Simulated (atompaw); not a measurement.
**Cutoff test, Bi, PAW (atompaw)**

| Property | Result |
| --- | --- |
| Element | bismuth |
| Generator | atompaw 4.2.0.5 |
| Type | PAW |
| Functional | LDA (PW92) |
| Relativity | scalar-relativistic |
| Frozen core | [Kr] 4d10 4f14 |
| Valence charge | 23 |
| Reference configuration | 5s2 5p6 5d10 6s2 6p3 |
| Partial waves | 5s (bound): rc 1.50 bohr; 6s (bound): rc 2.00 bohr; 5p (bound): rc 1.45 bohr; 6p (bound): rc 2.00 bohr; 5d (bound): rc 2.00 bohr; 5d channel at -0.3 Ry: rc 2.00 bohr |
| Local potential | bessel scheme, radius 1.75 bohr |
| Core correction | smooth core density matched at 1.75 bohr |
| Augmentation charge | sinc compensation charge, radius 1.36 bohr; PAW radius 2.00 bohr; waves and projectors: custom polynom2 7 10 vanderbiltortho |

The pseudo-atom Hamiltonian at the reference potential is diagonalised in spherical Bessel functions j_l(qr) that vanish at 20 bohr, with q² up to the cutoff. All-electron valence levels (Ry): 5s -11.6149, 6s -1.0847, 5p -7.0529, 6p -0.3505, 5d -1.9983.

Question: How do the lowest levels (Ry) of each channel move with the cutoff, and are there ghosts?

Answer:

```json
{"cutoff (Ry)": "8", "s #1": "-10.0854", "s #2": "-1.0279", "p #1": "-3.0888", "p #2": "-0.2342", "p #3": "0.0340", "d #1": "-0.8130", "f #1": "0.1091", "f #2": "0.2287", "Σ f·Δε (mRy)": "39158.8"}
{"cutoff (Ry)": "15", "s #1": "-11.5195", "s #2": "-1.0836", "p #1": "-6.7835", "p #2": "-0.3477", "p #3": "0.0254", "d #1": "-1.8999", "f #1": "0.1091", "f #2": "0.2287", "Σ f·Δε (mRy)": "2801.4"}
{"cutoff (Ry)": "25", "s #1": "-11.6142", "s #2": "-1.0847", "p #1": "-7.0464", "p #2": "-0.3505", "p #3": "0.0252", "d #1": "-1.9979", "f #1": "0.1091", "f #2": "0.2287", "Σ f·Δε (mRy)": "44.5"}
{"cutoff (Ry)": "35", "s #1": "-11.6145", "s #2": "-1.0847", "p #1": "-7.0483", "p #2": "-0.3505", "p #3": "0.0252", "d #1": "-1.9981", "f #1": "0.1091", "f #2": "0.2287", "Σ f·Δε (mRy)": "30.2"}
{"cutoff (Ry)": "50", "s #1": "-11.6146", "s #2": "-1.0847", "p #1": "-7.0498", "p #2": "-0.3505", "p #3": "0.0252", "d #1": "-1.9981", "f #1": "0.1091", "f #2": "0.2287", "Σ f·Δε (mRy)": "20.8"}
{"cutoff (Ry)": "70", "s #1": "-11.6147", "s #2": "-1.0847", "p #1": "-7.0507", "p #2": "-0.3505", "p #3": "0.0252", "d #1": "-1.9982", "f #1": "0.1091", "f #2": "0.2287", "Σ f·Δε (mRy)": "14.8"}
{"cutoff (Ry)": "100", "s #1": "-11.6147", "s #2": "-1.0847", "p #1": "-7.0511", "p #2": "-0.3505", "p #3": "0.0252", "d #1": "-1.9983", "f #1": "0.1091", "f #2": "0.2287", "Σ f·Δε (mRy)": "11.8"}
{"cutoff (Ry)": "140", "s #1": "-11.6148", "s #2": "-1.0847", "p #1": "-7.0514", "p #2": "-0.3505", "p #3": "0.0252", "d #1": "-1.9983", "f #1": "0.1091", "f #2": "0.2287", "Σ f·Δε (mRy)": "9.0"}
{"cutoff (Ry)": "180", "s #1": "-11.6148", "s #2": "-1.0847", "p #1": "-7.0522", "p #2": "-0.3505", "p #3": "0.0252", "d #1": "-1.9983", "f #1": "0.1091", "f #2": "0.2287", "Σ f·Δε (mRy)": "4.3"}
{"cutoff (Ry)": "260", "s #1": "-11.6148", "s #2": "-1.0847", "p #1": "-7.0526", "p #2": "-0.3505", "p #3": "0.0252", "d #1": "-1.9983", "f #1": "0.1091", "f #2": "0.2287", "Σ f·Δε (mRy)": "1.5"}
{"cutoff (Ry)": "400", "s #1": "-11.6149", "s #2": "-1.0847", "p #1": "-7.0529", "p #2": "-0.3505", "p #3": "0.0252", "d #1": "-1.9983", "f #1": "0.1091", "f #2": "0.2287", "Σ f·Δε (mRy)": "0.0"}
```

Result: no extra level below or beside the all-electron valence levels (s, p, d, f tested); 10 mRy is reached at 140 Ry and 1 mRy at 300 Ry.

Cost: the atompaw run behind this took 17 s of wall time on one thread (processor not recorded).
